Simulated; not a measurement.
Reactions of `P[SiH2]CCl`.

Gas-phase electronic energies from the program, PBE0-D4/def2-TZVP geometries. CCSD(T)/CBS is the MP2 limit (def2-TZVPP, def2-QZVPP) plus CCSD(T) − MP2 in def2-TZVPP, frozen cores. This one scheme is used for every species. DFT in def2-TZVPP. B3LYP here is the variant with VWN-RPA as its local correlation; programs differ in this. def2 core potentials past Kr. For Ga, Ge, Se, Sn, Te outer-core shells are correlated without core-valence functions, which leaves a few kJ/mol of doubt a bond. Scalar relativity is left out up to krypton. Each species was taken in one conformer, which may not be the lowest. Close contacts that the SMILES don't draw, and that count in the energies: Ga···Cl 2.76 Å in `ClC[SiH2][GaH2]`.

```csv
reaction,CCSD(T)/CBS(def2) (kJ/mol)
`P[SiH2]CCl` + `COC` → `COC[SiH2]P` + `CCl`,9
`P[SiH2]CCl` + CH₃OH → `COC[SiH2]P` + HCl,?
`P[SiH2]CCl` + `[GaH2][GeH3]` → `ClC[SiH2][GeH3]` + `[PH2][GaH2]`,-9
`P[SiH2]CCl` + `CNP` → `CN[SiH2]CCl` + `PP`,-56
`P[SiH2]CCl` + `[GaH2][SnH3]` → `ClC[SiH2][SnH3]` + `[PH2][GaH2]`,-3
`P[SiH2]CCl` + `[SeH][SiH2][TeH]` → `ClC[SiH2][TeH]` + `P[SiH2][SeH]`,-4
`P[SiH2]CCl` + `C[Se][GaH2]` → `ClC[SiH2][GaH2]` + `C[Se]P`,?
```

(1) Fill in the missing values. (Best estimate.)

Largest T1 diagnostic: 0.014, for `[PH2][GaH2]`.

Answers

(1) The program gave: `P[SiH2]CCl` + CH₃OH → `COC[SiH2]P` + HCl: +22.8 kJ/mol; `P[SiH2]CCl` + `C[Se][GaH2]` → `ClC[SiH2][GaH2]` + `C[Se]P`: +93.1 kJ/mol.

Wall times of runs on species here (2 to 14 atoms): PBE0-D4/def2-TZVPP single point (20 runs), 0.2 to 5 s each; PBE0-D4/def2-TZVP vibrational analysis (16 runs), 1.5 s to 4.1 min each. They ran on 2 to 4 threads of various Arm Neoverse and Intel Xeon processors (where recorded). Some hosts were shared, so the times are rough. The program was a development build.
